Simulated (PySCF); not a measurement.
Heteroatom series: thiophene-heterole dimer. Gas-phase values, no solvent. One relaxed conformer stands for each flexible species; it need not be the lowest. Strings in code marks are SMILES.

Computed with PBE-D3(BJ)/def2-TZVP // PBE0-D3(BJ)/def2-SVP (PySCF). All candidates: neutral, multiplicity 1. Excitations are Tamm–Dancoff values on a coarser integration grid. The basis has no diffuse functions, so Rydberg states are missing or too high.

```yaml
S1 excitation (TDA): 3.28 eV
LUMO: -3.37 eV
brightest of the four lowest singlets (TDA): 3.28 eV
```

Identify which member has these values.
(A) `C1=CCC(c2cccs2)=C1` (C–C–C–S torsion 0°)
(B) `C=C1C=CC=C1c1cccs1` (C–C–C–S torsion 143°)
(C) `c1c[nH]c(-c2cccs2)c1` (N–C–C–S torsion 0°)
(D) `O=S1(=O)C=CC=C1c1cccs1` (S–C–C–S torsion 180°)

D, `O=S1(=O)C=CC=C1c1cccs1` (S–C–C–S torsion 180°). The others give `c1c[nH]c(-c2cccs2)c1` (N–C–C–S torsion 0°): 4.06 eV, -1.67 eV, 4.06 eV; `C=C1C=CC=C1c1cccs1` (C–C–C–S torsion 143°): 2.46 eV, -2.97 eV, 4.15 eV; `C1=CCC(c2cccs2)=C1` (C–C–C–S torsion 0°): 3.77 eV, -2.20 eV, 3.77 eV
